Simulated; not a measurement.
Reactions of `N=[C](S)[GeH3]`.

Calculated with an electronic-structure code (gas phase, PBE0-D4/def2-TZVP geometries, no zero-point term in ΔE). CCSD(T)/CBS is the MP2 limit (def2-TZVPP, def2-QZVPP) plus CCSD(T) − MP2 in def2-TZVPP, frozen cores. This one scheme is used for every species. Double bonds are as drawn, so ΔE can hold a change between cis and trans. DFT in def2-TZVPP. For Ge outer-core shells are correlated without core-valence functions, which leaves a few kJ/mol of doubt a bond. Scalar relativity is left out up to krypton. Each species was taken in one conformer, which may not be the lowest.

```
                                                                                             reaction  PBE0-D4 (kJ/mol)  HF/CBS(def2) (kJ/mol)  CCSD(T)/CBS(def2) (kJ/mol)
                                    `N=[C](S)[GeH3]` + `OCC(F)(F)F` → `F[C](F)(F)[GeH3]` + `N=C(S)CO`                16                     30                          22
                                                   `N=[C](S)[GeH3]` + `CCN` → `CC[NH][GeH3]` + `N=CS`               -14                    -30                         -15
                                      `N=[C](S)[GeH3]` + `O[SiH](F)S` → `O[SiH](F)[S][GeH3]` + `N=CS`               -71                    -78                         -65
`N=[C](S)[GeH3]` + `[GeH3][SiH2][SiH2][SiH2][GeH3]` → `[GeH3][SiH2][SiH2][SiH2][GeH2][GeH3]` + `N=CS`               -64                    -51                         -57
                           `N=[C](S)[GeH3]` + `CN[SiH2][SiH3]` → `[SiH3][SiH2][NH][GeH3]` + `CC(=N)S`               -86                   -102                         -91
               `N=[C](S)[GeH3]` + `O[SiH](O)/C=C/[SiH3]` → `O[SiH](O)/C=[CH]\[GeH3]` + `N=C([SiH3])S`                 7                     12                           6
                                                    `N=[C](S)[GeH3]` + `OCS` → `OC[S][GeH3]` + `N=CS`               -72                    -73                         -65
                                                       `N=[C](S)[GeH3]` + HCl → `[Cl][GeH3]` + `N=CS`               -90                   -116                         -83
                                `N=[C](S)[GeH3]` + `[SiH3]C1=CC1` → `[GeH3][C]1=CC1` + `N=C([SiH3])S`                 8                      6                           8
                                              `N=[C](S)[GeH3]` + `N[SiH2]F` → `N=C(S)N[SiH2]F` + GeH₄               -13                    -13                           0
```

Largest T1 diagnostic: 0.014, for `N=C([SiH3])S`.

Wall times of runs on species here (2 to 20 atoms): PBE0-D4/def2-TZVPP single point (26 runs), 0.2 to 29 s each on 2 to 4 threads, plus one NVIDIA H100 GPU for 4 of the runs; MP2/def2-QZVPP single point (23 runs), 5.5 to 27 s each on 2 to 4 threads, plus one NVIDIA H100 GPU for 5 of the runs; PBE0-D4/def2-TZVP relaxation (26 runs), 0.65 s to 3 min each on 2 to 4 threads, plus one NVIDIA H100 GPU for 5 of the runs; PBE0-D4/def2-TZVP vibrational analysis (16 runs), 1.5 s to 2.7 min each on 2 to 4 threads, plus one NVIDIA H100 GPU for one of the runs. They ran on various AMD EPYC, Arm Neoverse and Intel Xeon processors (where recorded). Some hosts and some GPUs were shared with other jobs. The program was a development build.
